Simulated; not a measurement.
Results of a calculation; reference values are marked as such.
Problem. All-electron atom: Fl in [Rn] 5f14 6d10 7s2 7p2 (a chosen configuration; the ground configuration is not known). Code: a radial shooting solver on a logarithmic mesh with Libxc functionals. Model: non-relativistic Kohn-Sham, BLYP, spin-polarised, spherical densities, point nucleus; open shells are filled with parallel spins first (spin-orbit coupling, left out, can overturn this in heavy ions); relativity is left out, which matters for an element this heavy. Some entries of the table are withheld. Estimate them.

orbital,occ.,eigenvalue (eV),<r> (bohr),r(max) (bohr)
1s up,1,-156807.7,0.01325,0.008801
1s down,1,-156807.7,0.01325,0.008801
2s up,1,-28419.09,0.05501,0.04735
2s down,1,-28419.09,0.05501,0.04735
2p up,3,-27688.03,0.04627,0.03655
2p down,3,-27688.02,0.04627,0.03655
3s up,1,-7709.251,0.1348,0.1263
3s down,1,-7709.246,0.1348,0.1263
3p up,3,-7334.218,0.1272,0.1178
3p down,3,-7334.211,0.1272,0.1178
3d up,5,-6632.502,0.1093,0.09105
3d down,5,-6632.495,0.1093,0.09105
4s up,1,-2202.081,0.2773,0.2682
4s down,1,-2202.073,0.2773,0.2682
4p up,3,-2016.102,0.2741,0.2635
4p down,3,-2016.092,0.2741,0.2635
4d up,5,-1666.005,0.2648,0.2493
4d down,5,-1665.996,0.2648,0.2493
4f up,7,-1171.969,0.2431,0.2036
4f down,7,-1171.960,0.2431,0.2036
5s up,1,-552.5846,0.5389,0.5221
5s down,1,-552.5676,0.5389,0.5221
5p up,3,-470.2217,0.5505,0.5292
5p down,3,-470.2038,0.5505,0.5292
5d up,5,-319.9226,0.5776,0.5438
5d down,5,-319.9024,0.5776,0.5438
5f up,7,-125.7228,0.6462,0.5721
5f down,7,-125.6962,0.6461,0.5721
6s up,1,-95.8192,1.111,1.039
6s down,1,-95.7706,1.111,1.039
6p up,3,-67.5899,1.196,1.098
6p down,3,-67.5378,1.195,1.098
6d up,5,(1),1.492,1.276
6d down,5,(2),1.486,1.275
7s up,1,-8.6716,2.899,2.494
7s down,1,-7.9329,2.892,2.469
7p up,2,-3.7168,3.664,3.013
7p down,0,-2.9729,3.770,3.005

Solution. 
(1) 6d up eigenvalue (eV): -22.5789
(2) 6d down eigenvalue (eV): -22.4515

Timing: the run behind this needed 0.38 s of wall time on one thread (processor not recorded).
